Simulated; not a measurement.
The numbers below are computed, except where a source is named.
Task: Coherent X-ray form factor from a spherical all-electron density. Level of theory: scalar-relativistic Kohn-Sham, SCAN, spin-polarised, spherical densities, finite nucleus; meta-GGA in the generalised Kohn-Sham scheme; Fermi nuclear charge, rms radius of each element as measured or else 0.836 A^(1/3) + 0.57 fm (a radial shooting solver on a logarithmic mesh with Libxc functionals).

sin(theta)/lambda (1/angstrom),f0 (electrons)
0.05,82.673
0.1,79.317
0.15,75.111
0.2,70.856
0.25,66.836
0.3,63.081
0.4,56.273
0.5,50.357
0.6,45.314
0.8,37.378
1,31.291
1.25,25.271
1.5,20.781
2,15.629

The species is in the configuration that NIST lists as its ground one. Which atom or ion scatters so?

Result: Neutral polonium, [Hg] 6p4. Extrapolating in s^2 from the first two rows gives f0(0) = 83.8, near the electron count 84; among species with that count, the fall with angle is slower the higher Z, and the table is that of Z = 84; from so few rows the species is fixed only to a neighbour or two.

The calculation behind this took 0.37 s (wall time) on one thread (processor not recorded).
